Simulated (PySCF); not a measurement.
## How methods differ on the ionisation energy of Hs⁶²⁺

Hs⁶²⁺ [Kr] 4d10 → Hs⁶³⁺ [Kr] 4d9 [4d3/2^4 4d5/2^5, M_J = 5/2], as a difference of total energies. Calculation: PySCF 2.14, in an uncontracted even-tempered set (16 s from 11 bohr⁻², ratio 2.8; 14 p from 15 bohr⁻², ratio 2.8; 9 d from 15 bohr⁻², ratio 2.8; 3 f from 62 bohr⁻², ratio 3); the two-component X2C-1e Hamiltonian. Correlated levels: [Ar] 3d10 frozen; the 88 highest virtual spinors dropped. "Screened" scales the spin-orbit matrix elements by Boettger's factors to mimic the two-electron term; Breit and QED terms are absent.

| method | ionisation energy (eV) |
| --- | --- |
| GHF (spin-free) | 4392.5 |
| GMP2 (spin-free) | 4393.0 |
| GHF (screened spin-orbit) | 4337.8 |
| GMP2 (screened spin-orbit) | 4338.2 |

Breit and QED terms and the two-electron picture change are absent.

The spin-free rows lack the spin-orbit shift.

For comparison: 4339 ± 15 eV (theoretical estimate listed by NIST; NIST Atomic Spectra Database, ionization energies).
